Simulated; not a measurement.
Reactions of C2H8GeSe, SMILES `[CH3][GeH2][Se]C`.

Computed with an electronic-structure code on PBE0-D4/def2-TZVP structures; ΔE is electronic, products minus reactants. CCSD(T)/CBS is the MP2 limit (def2-TZVPP, def2-QZVPP) plus CCSD(T) − MP2 in def2-TZVPP, frozen cores. This one scheme is used for every species. DFT in def2-TZVPP. B3LYP here is the variant with VWN-RPA as its local correlation; programs differ in this. For Ga, Ge, Se outer-core shells are correlated without core-valence functions, which leaves a few kJ/mol of doubt a bond. Scalar relativity is left out up to krypton. Each species was taken in one conformer, which may not be the lowest.

```json
{"reaction": "`[CH3][GeH2][Se]C` + `O=CB(F)F` → `[CH3][GeH2][CH]=O` + `C[Se]B(F)F`", "PBE0-D4 (eV)": "0.04", "B3LYP-D4 (eV)": "0.06", "CCSD(T)/CBS(def2) (eV)": "0.08"}
{"reaction": "`[CH3][GeH2][Se]C` + `[F][GeH2][GeH3]` → `[CH3][GeH]([F])[GeH3]` + `C[Se][GeH3]`", "PBE0-D4 (eV)": "-0.07", "B3LYP-D4 (eV)": "-0.06", "CCSD(T)/CBS(def2) (eV)": "-0.07"}
{"reaction": "`[CH3][GeH2][Se]C` + `C=N` → `C=[N][GeH2][CH3]` + `C[SeH]`", "PBE0-D4 (eV)": "0.64", "B3LYP-D4 (eV)": "0.59", "CCSD(T)/CBS(def2) (eV)": "0.61"}
{"reaction": "`[CH3][GeH2][Se]C` + `[BH2][AlH2]` → `C[Se][BH][AlH2]` + `[CH3][GeH3]`", "PBE0-D4 (eV)": "-0.60", "B3LYP-D4 (eV)": "-0.54", "CCSD(T)/CBS(def2) (eV)": "-0.57"}
{"reaction": "`[CH3][GeH2][Se]C` + `[SiH3]S` → `C[Se][SiH2]S` + `[CH3][GeH3]`", "PBE0-D4 (eV)": "-0.13", "B3LYP-D4 (eV)": "-0.09", "CCSD(T)/CBS(def2) (eV)": "-0.11"}
{"reaction": "`[CH3][GeH2][Se]C` + `C1=CC1` → `[CH3][GeH2][C]1=CC1` + `C[SeH]`", "PBE0-D4 (eV)": "0.58", "B3LYP-D4 (eV)": "0.56", "CCSD(T)/CBS(def2) (eV)": "0.55"}
{"reaction": "`[CH3][GeH2][Se]C` + `[F][GaH][F]` → `C[Se][Ga]([F])[F]` + `[CH3][GeH3]`", "PBE0-D4 (eV)": "-0.35", "B3LYP-D4 (eV)": "-0.36", "CCSD(T)/CBS(def2) (eV)": "-0.36"}
```

Largest T1 diagnostic: 0.015, for `[F][GaH][F]`.

Wall-clock times of runs on species here (4 to 13 atoms): PBE0-D4/def2-TZVPP single point (19 runs), 0.3 to 8.5 s each on 2 to 4 threads, plus one NVIDIA H100 GPU for one of the runs; PBE0-D4/def2-TZVP vibrational analysis (13 runs), 9 s to 7.1 min each on 2 to 4 threads. They ran on various AMD EPYC, Arm Neoverse and Intel Xeon processors (where recorded). Some hosts and some GPUs were shared with other jobs. The program was a development build.
